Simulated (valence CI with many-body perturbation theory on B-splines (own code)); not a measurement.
## Sensitivity of CI+MBPT for Th68+

Calculated by configuration interaction combined with many-body perturbation theory (CI+MBPT): four valence electrons over a frozen Dirac-Fock core [Ar], radial functions for each j: 6 s, 6 p, 5 d, 5 f, 1 g, with the one-electron correlation potential Σ1 (screened to all orders), the two-electron term Σ2, the three-electron term Σ3, Breit, model QED; selected single and double excitations, second order for the rest, scaled by the run's own slope (own B-spline code, finite nucleus).

No measured spectrum was set against this ion. As an estimate, large intervals hold to a few tenths of a per cent, small ones and those within an open d or f shell to about a per cent. The list stops below the first excitations out of the core. Only levels of the ground parity were solved; by the run's estimate the other parity begins above the list, which can be wrong where configurations are misplaced.

The reference run has the lowest level (3d3/2^4) J=0 and an ionisation energy of 8179.92 eV. Its largest variational space holds 7343 state functions.

Levels are named by their leading jj configuration (3d3/2^4 stands for four electrons in 3d with j = 3/2), which in mixed levels can hold well under half, so a name can repeat and another be missing.

Changed runs:
A. hole-hole ladder in Σ2 on → off
B. logarithmic knot step 0.27 → 0.4
C. correlating orbitals by l 3 3 3 3 1 → 4 4 0 0 0
D. start configuration 3d4 → 3s4 (bad on purpose)

Excitation energies of the reference run in cm⁻¹, and shifts in cm⁻¹:

```
                 Level  Reference      A        B      C
   (3d3/2^3 3d5/2) J=1    1387380  -5055     -2.8  -1620
   (3d3/2^3 3d5/2) J=4    1500130  -7122     -2.7   -941
   (3d3/2^3 3d5/2) J=2    1552340  -3583     -2.8   -201
   (3d3/2^3 3d5/2) J=3    1582770  -4856     -2.8    -91
Ionisation energy (eV)    8179.92  -1.10  -0.0046  -0.65
```

Run D: It gave no result: a shell was given more electrons than it holds. The program said: "a valence shell holds more than 4l+2 electrons".

Time and hardware: 4 of the runs behind this took 8.2 to 12 s of wall time each, on one thread of Arm Neoverse V2. The hosts were shared with other jobs, which can slow a run.
